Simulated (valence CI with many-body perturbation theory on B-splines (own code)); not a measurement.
**At78+: calculated level list**

Calculated by relativistic CI+MBPT: five valence electrons over a frozen Dirac-Fock core [He], radial functions for each j: 9 s, 9 p, 8 d, 6 f, 3 g, 1 h, with the one-electron correlation potential Σ1, the two-electron term Σ2, the three-electron term Σ3, Breit, model QED; selected CI, second order for the rest (own B-spline code, finite nucleus).

The last digits are not significant, and no measured levels were compared; by estimate large intervals hold to a few tenths of a per cent, small ones and those within an open d or f shell to about a per cent. Among the levels kept, up to 1200 cm⁻¹ of a level comes from second order outside the variational space, and about a tenth of that is noise between levels of different J, which matters for small intervals.

Levels 1 to 45 of 76, with energies above the lowest level, (2s^2 2p1/2^2 2p3/2) J=3/2. "Leading %" is the weight of the configuration and term that name the level; weights of strongly mixed levels are sums over their largest components and can fall short. In the jj column 3d3/2^4 stands for four electrons in 3d with j = 3/2. Lifetimes count E1, E2, E3, M1 and M2 decay at the calculated energies, and are blank where another channel may lead or the interval is too uncertain; long ones can be off by a factor of two.

| No. | Configuration | Term | J | E (× 10³ cm⁻¹) | Leading % | Lifetime | Leading jj | g |
| --- | --- | --- | --- | --- | --- | --- | --- | --- |
| 1 | 2s²2p³ | ²P° | 3/2 | 0.00 | 49 |  | 2s^2 2p1/2^2 2p3/2 (100 %) | 1.294 |
| 2 | 2s²2p³ | ⁴S° | 3/2 | 21597 | 56 | 5.81 ps | 2s^2 2p1/2 2p3/2^2 (100 %) | 1.423 |
| 3 | 2s²2p³ | ²D° | 5/2 | 21778 | 100 | 33.0 ps | 2s^2 2p1/2 2p3/2^2 (100 %) | 1.148 |
| 4 | 2s²2p³ | ²P° | 1/2 | 22321 | 100 | 10.8 ps | 2s^2 2p1/2 2p3/2^2 (100 %) | 0.596 |
| 5 | 2s2p⁴ | ⁴P | 5/2 | 25111 | 69 | 83.0 fs | 2s 2p1/2^2 2p3/2^2 (100 %) | 1.424 |
| 6 | 2s2p⁴ | ²S | 1/2 | 26158 | 66 | 23.9 fs | 2s 2p1/2^2 2p3/2^2 (100 %) | 1.960 |
| 7 | 2s2p⁴ | ²P | 3/2 | 26168 | 53 | 12.5 fs | 2s 2p1/2^2 2p3/2^2 (100 %) | 1.157 |
| 8 | 2s²2p³ | ²P° | 3/2 | 43983 | 51 | 1.81 ps | 2s^2 2p3/2^3 (99 %) | 1.278 |
| 9 | 2s2p⁴ | ⁴P | 3/2 | 46994 | 86 | 25.6 fs | 2s 2p1/2 2p3/2^3 (100 %) | 1.580 |
| 10 | 2s2p⁴ | ²D | 5/2 | 47344 | 69 | 25.7 fs | 2s 2p1/2 2p3/2^3 (100 %) | 1.270 |
| 11 | 2s2p⁴ | ²P | 1/2 | 48031 | 65 | 10.4 fs | 2s 2p1/2 2p3/2^3 (100 %) | 1.322 |
| 12 | 2s2p⁴ | ²D | 3/2 | 48077 | 56 | 10.5 fs | 2s 2p1/2 2p3/2^3 (100 %) | 0.985 |
| 13 | 2p⁵ | ²P° | 3/2 | 51954 | 99 | 8.57 fs | 2p1/2^2 2p3/2^3 (99 %) | 1.286 |
| 14 | 2s2p⁴ | ⁴P | 1/2 | 69830 | 41 | 12.3 fs | 2s 2p3/2^4 (100 %) | 1.889 |
| 15 | 2p⁵ | ²P° | 1/2 | 73852 | 100 | 6.37 fs | 2p1/2 2p3/2^4 (100 %) | 0.596 |
| 16 | 2s²2p²3s | ⁴P | 1/2 | 93544 | 45 | 2.15 fs | 2s^2 2p1/2^2 3s (100 %) | 1.979 |
| 17 | 2s²2p²3p | ²P° | 1/2 | 94613 | 47 | 148 fs | 2s^2 2p1/2^2 3p1/2 (100 %) | 0.637 |
| 18 | 2s²2p²3p | ²P° | 3/2 | 101120 | 36 | 102 fs | 2s^2 2p1/2^2 3p3/2 (100 %) | 1.314 |
| 19 | 2s²2p²3d | ²D | 3/2 | 101970 | 43 | 2.17 fs | 2s^2 2p1/2^2 3d3/2 (100 %) | 0.777 |
| 20 | 2s²2p²3d | ²D | 5/2 | 103640 | 37 | 383 as | 2s^2 2p1/2^2 3d5/2 (100 %) | 1.182 |
| 21 | 2s²2p²3s | ⁴P | 3/2 | 115330 | 88 | 3.47 fs | 2s^2 2p1/2 2p3/2 3s (100 %) | 1.642 |
| 22 | 2s²2p²3s | ²P | 1/2 | 115430 | 67 | 1.57 fs | 2s^2 2p1/2 2p3/2 3s (100 %) | 1.283 |
| 23 | 2s²2p²3s | ²D | 5/2 | 115490 | 66 | 3.09 fs | 2s^2 2p1/2 2p3/2 3s (100 %) | 1.289 |
| 24 | 2s²2p²3s | ²D | 3/2 | 115560 | 64 | 1.66 fs | 2s^2 2p1/2 2p3/2 3s (100 %) | 0.934 |
| 25 | 2s²2p²3p | ⁴P° | 1/2 | 116380 | 49 | 237 fs | 2s^2 2p1/2 2p3/2 3p1/2 (100 %) | 1.723 |
| 26 | 2s²2p²3p | ⁴D° | 3/2 | 116430 | 54 | 198 fs | 2s^2 2p1/2 2p3/2 3p1/2 (100 %) | 1.111 |
| 27 | 2s²2p²3p | ²F° | 5/2 | 116530 | 50 | 157 fs | 2s^2 2p1/2 2p3/2 3p1/2 (100 %) | 1.024 |
| 28 | 2s²2p²3p | ²P° | 3/2 | 116980 | 43 | 107 fs | 2s^2 2p1/2 2p3/2 3p1/2 (99 %) | 1.287 |
| 29 | 2s2p³3s | ⁴P° | 5/2 | 118460 | 49 | 4.24 fs | 2s 2p1/2^2 2p3/2 3s (100 %) | 1.567 |
| 30 | 2s2p³3s | ²P° | 3/2 | 118740 | 36 | 1.82 fs | 2s 2p1/2^2 2p3/2 3s (99 %) | 1.399 |
| 31 | 2s2p³3s | ²P° | 1/2 | 119400 | 43 | 1.65 fs | 2s 2p1/2^2 2p3/2 3s (100 %) | 0.821 |
| 32 | 2s2p³3s | ²P° | 3/2 | 119500 | 39 | 3.49 fs | 2s 2p1/2^2 2p3/2 3s (100 %) | 1.362 |
| 33 | 2s2p³3p | ²D | 5/2 | 119620 | 27 | 1.06 fs | 2s 2p1/2^2 2p3/2 3p1/2 (100 %) | 1.303 |
| 34 | 2s2p³3p | ⁴P | 3/2 | 119620 | 30 | 2.72 fs | 2s 2p1/2^2 2p3/2 3p1/2 (100 %) | 1.631 |
| 35 | 2s2p³3p | ²P | 1/2 | 120470 | 36 | 1.00 fs | 2s 2p1/2^2 2p3/2 3p1/2 (100 %) | 1.258 |
| 36 | 2s2p³3p | ²D | 3/2 | 120480 | 36 | 1.52 fs | 2s 2p1/2^2 2p3/2 3p1/2 (100 %) | 0.953 |
| 37 | 2s²2p²3p | ⁴D° | 5/2 | 122800 | 52 | 95.5 fs | 2s^2 2p1/2 2p3/2 3p3/2 (100 %) | 1.398 |
| 38 | 2s²2p²3p | ²P° | 1/2 | 122840 | 37 | 80.7 fs | 2s^2 2p1/2 2p3/2 3p3/2 (100 %) | 1.546 |
| 39 | 2s²2p²3p | ²D° | 3/2 | 122880 | 53 | 82.2 fs | 2s^2 2p1/2 2p3/2 3p3/2 (100 %) | 1.099 |
| 40 | 2s²2p²3p | ²F° | 7/2 | 122920 | 66 | 84.1 fs | 2s^2 2p1/2 2p3/2 3p3/2 (100 %) | 1.202 |
| 41 | 2s²2p²3p | ⁴S° | 3/2 | 123140 | 34 | 108 fs | 2s^2 2p1/2 2p3/2 3p3/2 (100 %) | 1.410 |
| 42 | 2s²2p²3p | ²D° | 5/2 | 123210 | 67 | 86.1 fs | 2s^2 2p1/2 2p3/2 3p3/2 (100 %) | 1.161 |
| 43 | 2s²2p²3p | ²P° | 1/2 | 123450 | 87 | 59.5 fs | 2s^2 2p1/2 2p3/2 3p3/2 (100 %) | 0.603 |
| 44 | 2s²2p²3d | ⁴F | 3/2 | 123790 | 43 | 1.05 fs | 2s^2 2p1/2 2p3/2 3d3/2 (100 %) | 0.915 |
| 45 | 2s²2p²3d | ⁴F | 5/2 | 123800 | 52 | 2.94 fs | 2s^2 2p1/2 2p3/2 3d3/2 (100 %) | 0.943 |

The ionisation energy to 2s²2p² ³P0 of the next ion comes out as 22425 eV (NIST: 22420 ± 120 eV (theoretical)). All 76 levels together are meant to be complete up to 128820 × 10³ cm⁻¹.

Time and hardware: the calculation behind this took 2.8 min on one thread of Arm Neoverse V1. The host was shared with other jobs, which can slow a run.
